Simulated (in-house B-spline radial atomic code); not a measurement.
Binding energies in Fm LXIV (Fm63+)

NIST's tabulated ground configuration is [Kr] 4d1; each binding energy is the energy of the ion with one electron taken from that subshell, relaxed, less that of the parent. All numbers are computed (Dirac-Hartree-Fock, average of configuration; Fermi nucleus of rms radius 5.88517 fm) with a radial B-spline atomic code at the basis-set limit, not measured. Energies include first-order Breit, QED and recoil terms.

```csv
subshell,X-ray name,binding energy (eV),-ε (eV),relaxation (eV)
1s,K,145797,146863.7,70.9
2s,L1,31441.3,31615.8,27.5
2p1/2,L2,30506.7,30688.2,33.5
2p3/2,L3,24720.7,24825.8,26.2
3s,M1,10910.8,10951.4,6.5
3p1/2,M2,10497.8,10539.0,7.6
3p3/2,M3,9075.9,9099.3,5.7
4s,N1,5182.2,5194.5,0.9
4p1/2,N2,4983.8,4995.8,1.1
4p3/2,N3,4503.8,4510.4,0.8
4d,"N4,5",4189,4193.0,0.9
```

Relaxation = -ε minus the binding energy without Breit, QED and recoil terms.

Emission lines follow as differences of binding energies, with λ = 12398.42 eV·Å / E:

```csv
line,holes,energy (eV),wavelength (Å)
K-L3,1s → 2p3/2,121076.3,0.1024
K-L2,1s → 2p1/2,115290.3,0.10754
K-M3,1s → 3p3/2,136721.1,0.090684
L1-M3,2s → 3p3/2,22365.4,0.55436
L3-M1,2p3/2 → 3s,13809.9,0.89779
```

Q: What screening constant σ does Moseley's law, E = (3/4)·13.6057 eV·(Z - σ)², need for K-L3?

A: σ = -8.93.

Moseley's non-relativistic formula needs a falling, then negative, screening constant for heavy elements, because relativity binds the 1s electron more strongly than the formula allows.

Q: What does it cost to remove both a 2p3/2 and a 4s electron?

A: 30028 eV, which is 125.5 eV more than the two single binding energies together.

Q: What does it cost to remove two 1s electrons?

A: 294070 eV, which is 2478 eV more than the two single binding energies together.

Run times: 19 timed runs behind this took 0.62 to 0.86 s of wall time each (median 0.78 s), on one thread (processor not recorded).
